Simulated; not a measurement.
Results of a calculation; reference values are marked as such.
Q: Bh, configuration [Rn] 5f14 6d5 7s2 (the NIST ground configuration). Code: a radial shooting solver on a logarithmic mesh with Libxc functionals. Model: scalar-relativistic Kohn-Sham, BLYP, spin-unpolarised, spherical densities, finite nucleus; Fermi nuclear charge, rms radius 5.97 fm (estimated from 0.836 A^(1/3) + 0.57 fm). Some entries of the table are withheld. Estimate them.

orbital  occ.  eigenvalue (hartree)  <1/r> (bohr^-1)  <r> (bohr)
1s          2             -6242.834            166.8     0.01069
2s          2             -1242.841            39.42     0.04483
2p          6             -963.3260            29.47     0.04411
3s          2             -328.5476            14.21      0.1165
3p          6             -253.4091            11.50      0.1247
3d         10             -203.1763            10.43      0.1146
4s          2             -91.14143            6.229      0.2489
4p          6             -66.77393            5.191      0.2757
4d         10                   (1)            4.661      0.2847
4f         14             -29.18752            4.313      0.2720
5s          2             -22.33364            2.928      0.4965
5p          6             -14.34166            2.434      0.5695
5d         10              -7.54548            2.064      0.6489
6s          2              -3.57674              (2)       1.052
6p          6              -1.60170           0.9791       1.331
5f         14              -1.32132            1.575      0.8306
7s          2              -0.26314           0.4365       2.895
6d          5                   (3)           0.5888       2.220

A: 
(1) 4d eigenvalue (hartree): -47.63673
(2) 6s <1/r> (bohr^-1): 1.282
(3) 6d eigenvalue (hartree): -0.15773

Time and hardware: the calculation behind this took 0.25 s on one thread (processor not recorded).
